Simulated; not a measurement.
Q: Charge is removed step by step from the 5d5/2 level of the polonium ion Po2+, starting from [Xe] 4f14 5d(3/2: 4, 5/2: 6) 6s2 6p2. Calculated with a radial shooting solver on a logarithmic mesh with Libxc functionals: Dirac Kohn-Sham, PBEsol, spin-unpolarised, spherical densities, finite nucleus; open shells fill j = l - 1/2 first; Fermi nuclear charge, rms radius 5.5628 fm. At the starting occupation the eigenvalue is -48.928 eV. Estimate the energy to remove one whole electron from this level, the eigenvalue at the end, and how far E(n) bends from a straight line.

A: Delta-SCF 56.665 eV; final eigenvalue -64.575 eV; the deviation from the straight line is -1.956 eV at 0.5 electron removed, the largest on the grid computed. Slater's transition state (half an electron removed) gives 56.622 eV. Integrating minus the eigenvalue over the occupation (Janak's theorem) gives 56.665 eV. The mean slope of the eigenvalue, de/dn, is 15.6 eV per electron.

Timing: 9 timed runs behind this needed 0.15 to 0.16 s of wall time each (median 0.16 s), on one thread of Arm Neoverse V2. The hosts were shared with other jobs, which can slow a run.
